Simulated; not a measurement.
Species: Rb+. Configuration: [Ar] 3d10 4s2 4p5 5s1 (not the ground configuration).

Calculated with a radial shooting solver on a logarithmic mesh with Libxc functionals: Dirac Kohn-Sham, LDA (Slater exchange, Perdew-Wang correlation), spin-unpolarised, spherical densities, finite nucleus; open shells fill j = l - 1/2 first; Fermi nuclear charge, rms radius 4.2036 fm.

Energy parts (hartree):
total: -2977.10550
kinetic: 3060.91670
electron-nucleus: -7176.46143
Hartree: 1235.22235
exchange-correlation: -96.78314

Orbitals (lengths in bohr, moments of r in powers of bohr; r(90%) holds 90 % of the orbital's charge):
orbital  occ.  eigenvalue (hartree)  r(90%)   <1/r>
1s1/2       2             -551.8590  0.0722   37.83
2s1/2       2             -74.12607   0.275   8.490
2p1/2       2             -67.33478   0.249   8.468
2p3/2       4             -65.10508   0.255   8.157
3s1/2       2             -11.37047   0.760   2.820
3p1/2       2              -8.93617   0.780   2.711
3p3/2       4              -8.60023   0.796   2.636
3d3/2       4              -4.32234   0.853   2.403
3d5/2       6              -4.26522   0.859   2.384
4s1/2       2              -1.58822    2.10  0.9447
4p1/2       2              -1.00580    2.45  0.8166
4p3/2       3              -0.96964    2.50  0.7974
4d3/2       0              -0.24837    4.77  0.4492
4d5/2       0              -0.24642    4.80  0.4458
4f5/2       0              -0.04379    16.3  0.1131
4f7/2       0              -0.04379    16.3  0.1131
5s1/2       1              -0.30451    5.79  0.3220
5p1/2       0              -0.20166    7.12  0.2609
5p3/2       0              -0.19773    7.21  0.2569
6s1/2       0              -0.09813    12.4  0.1521

The highest occupied level is 5s1/2 at -8.286 eV. The density falls to 0.001 e/bohr^3 at r = 4.53 bohr. Summed over all electrons, <r^2> = 44.35 bohr^2, which gives a Langevin (diamagnetic) susceptibility term of -35.1 x 10^-6 cm^3/mol.

Run on one thread of a shared host, so times are rough (Arm Neoverse N1): 0.17 s of CPU time, 0.17 s wall, 15 iterations on 2360 mesh points.
